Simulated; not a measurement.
# Reading a saddle point

A first-order saddle point of BH₄ClO₂, closed shell, PBE0-D4/def2-TZVP, with one imaginary mode of 860i cm⁻¹:

```
8
angstrom
B -0.0628 -0.1955 -0.1336
H 1.2144 -0.6517 -0.1049
O -0.3484 0.6489 -1.1600
O -0.8357 -1.2391 0.2425
H 1.1731 -0.0486 0.6362
Cl 0.5035 1.0964 1.6104
H 0.1207 1.4854 -1.1328
H -1.7648 -1.0959 0.0422
```

Basis: def2-TZVPP and def2-QZVPP; cores frozen in the correlated methods. Extrapolation: Hartree–Fock as exp(−7.88 √X), correlation as X^−2.97.

Q: Which contacts change along the imaginary mode, and what lies on either side? (A judgement: the text doesn't fix the answer.)

A: Computed: The step is BH₃O₂ ([OH][BH][OH]) + HCl → BH₂ClO₂ ([OH][B]([OH])[Cl]) + H₂, with the molecules in contact on both sides. Shortening one way: B1–Cl6, H2–H5; lengthening the same way: B1–H2, H5–Cl6.
| pair | one side (Å) | saddle (Å) | other side (Å) |
| --- | --- | --- | --- |
| B1–Cl6 | 4.12 | 2.24 | 1.77 |
| H2–H5 | 3.07 | 0.96 | 0.75 |
| B1–H2 | 1.19 | 1.36 | 3.24 |
| H5–Cl6 | 1.30 | 1.65 | 3.40 |

Q: Which side is lower, and how far does the saddle lie above each? (Judge from chemistry; the value comes from the calculation.)

A: By the calculation: The side with B1–Cl6, H2–H5 short is lower by 0.441 eV; the saddle lies 2.076 eV above it and 1.634 eV above the other (CCSD(T) at an estimated basis limit (MP2 extrapolated from triple and quadruple zeta, plus CCSD(T) − MP2 in triple zeta); electronic energies).

The T1 diagnostic stays at or below 0.013.

Labels in which every atom is bracketed show which atoms are joined, not bond orders.

For scale, one of the runs: CCSD(T)/def2-TZVPP, 191 basis functions, launched by `dft run in.yaml --threads 2 --pin off --events-out ev --progress --plain --max-ram 4352MiB`. The run took 74 s on 2 CPU threads of an Arm Neoverse V1 (shared host), with 2.2 GiB of host memory at its peak.
